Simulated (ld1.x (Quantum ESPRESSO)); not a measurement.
PBE ultrasoft dataset for astatine, scalar-relativistic all-electron reference.

```
Element                 : astatine
Generator               : ld1.x (Quantum ESPRESSO) 7.5
Type                    : ultrasoft
Functional              : PBE
Relativity              : scalar-relativistic
Frozen core             : [Xe] 4f14 5d10
Valence charge          : 7
Reference configuration : 6s1.5 6p5.5
Partial waves           : 6s (bound): rcut 1.20, rcutus 1.60 bohr; 6s channel at -1.15 Ry: rcut 1.20, rcutus 1.60 bohr; 6p (bound): rcut 1.65, rcutus 2.15 bohr; 6p channel at 0.2 Ry: rcut 1.65, rcutus 2.15 bohr; 6d channel at 0.05 Ry: rcut 1.35, rcutus 1.65 bohr; 6d channel at 1.3 Ry: rcut 1.35, rcutus 1.65 bohr
Local potential         : all-electron potential smoothed inside 1.70 bohr (lloc = -1)
Core correction         : none
Augmentation charge     : PSQ, inside the norm-conserving radii
```

All-electron outer shells of the reference configuration (PBE, scalar-relativistic, ld1.x):

```tsv
shell	level (eV)	outermost node (bohr)	outermost maximum (bohr)
5p	-117.67	0.46	0.82
5d	-40.40	0.49	0.97
6s	-19.85	0.93	1.70
6p	-6.98	1.07	2.16
```

Question: Does this generation succeed?

Answer: No. ld1.x (Quantum ESPRESSO) 7.5 stopped with "chargeps: negative rho": the pseudo-density turned negative during the self-consistent test, most likely because a state had been found with a wrong node count and its wave set to zero before. Before that it printed "Warning: n=1, l=0 expected 0 nodes, found 1".

Time and hardware: the calculation behind this lasted 0.17 s of wall time on one thread (processor not recorded).
